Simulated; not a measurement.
Task: U III, configuration [Rn] 5f3 7s1 (not the ground configuration). All-electron calculation, scalar-relativistic Kohn-Sham, PBE, spin-polarised, spherical densities, finite nucleus; open shells are filled with parallel spins first (spin-orbit coupling, left out, can overturn this in heavy ions); Fermi nuclear charge, rms radius 5.8571 fm. Program: a radial shooting solver on a logarithmic mesh with Libxc functionals. Some entries of the table are withheld. Estimate them.

orbital,occ.,eigenvalue (eV),<1/r> (bohr^-1),<r^2> (bohr^2)
1s up,1,-115934.2,122.5,0.0002620
1s down,1,-115934.2,122.5,0.0002620
2s up,1,-21691.71,28.89,0.003913
2s down,1,-21691.70,28.89,0.003913
2p up,3,-18038.17,24.15,0.003496
2p down,3,-18038.16,24.15,0.003496
3s up,1,-5488.246,10.65,0.02506
3s down,1,-5487.981,10.66,0.02506
3p up,3,-4473.294,9.319,0.02685
3p down,3,-4473.018,9.320,0.02685
3d up,5,-3589.200,8.647,0.02236
3d down,5,-3588.986,8.647,0.02236
4s up,1,-1409.389,4.649,0.1157
4s down,1,-1409.209,4.649,0.1157
4p up,3,-1077.595,4.093,0.1350
4p down,3,-1077.444,4.092,0.1350
4d up,5,-742.5480,3.697,0.1474
4d down,5,-742.3837,3.697,0.1474
4f up,7,-387.4550,3.353,0.1473
4f down,7,-387.1952,3.353,0.1472
5s up,1,-324.6882,2.093,0.4983
5s down,1,-323.7955,2.096,0.4969
5p up,3,-222.3247,1.805,0.6344
5p down,3,-221.1105,1.810,0.6320
5d up,5,-114.2749,1.495,0.8880
5d down,5,-112.6926,1.500,0.8839
6s up,1,-63.1889,0.8977,(1)
6s down,1,-61.3718,0.8939,(2)
6p up,3,-38.3561,0.7193,3.607
6p down,3,-36.7999,0.7148,3.639
5f up,3,-18.5961,0.9307,2.497
5f down,0,-16.8115,0.9256,2.557
7s up,1,-16.1359,0.3656,13.23
7s down,0,-14.8778,0.3658,13.19

Result: 
(1) 6s up <r^2> (bohr^2): 2.400
(2) 6s down <r^2> (bohr^2): 2.416

The calculation behind this took 0.36 s (wall time) on one thread (processor not recorded).
